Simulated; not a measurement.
The numbers below are computed, except where a source is named.
Species: the francium ion Fr59+. Configuration: [Ar] 3d10.

Level of theory: Dirac Kohn-Sham, LB94 model potential, spin-unpolarised, spherical densities, finite nucleus; Fermi nuclear charge, rms radius 5.6951 fm (a radial shooting solver on a logarithmic mesh with Libxc functionals).

Energy parts (eV):
kinetic: 705224.79
electron-nucleus: -1371822.22
Hartree: 92624.56
(The LB94 potential has no energy functional, so no total or exchange-correlation energy is given.)

Orbitals (lengths in bohr, moments of r in powers of bohr; <r^-3> diverges for s and p1/2):
orbital,occ.,eigenvalue (eV),<1/r>,<r^-3>
1s1/2,2,-105059.7,111.4,-
2s1/2,2,-22109.28,27.93,-
2p1/2,2,-21461.11,27.93,-
2p3/2,4,-18512.39,21.46,29240
3s1/2,2,-7943.107,10.41,-
3p1/2,2,-7651.716,10.34,-
3p3/2,4,-6953.825,8.637,7426
3d3/2,4,-6489.736,8.532,1325
3d5/2,6,-6340.901,8.169,1052

The highest occupied level is 3d5/2 at -6340.9 eV. Summed over all electrons, <r^2> = 0.5029 bohr^2, which gives a Langevin (diamagnetic) susceptibility term of -0.398 x 10^-6 cm^3/mol.

Timing: the calculation behind this took 0.13 s of wall time on one thread (processor not recorded).
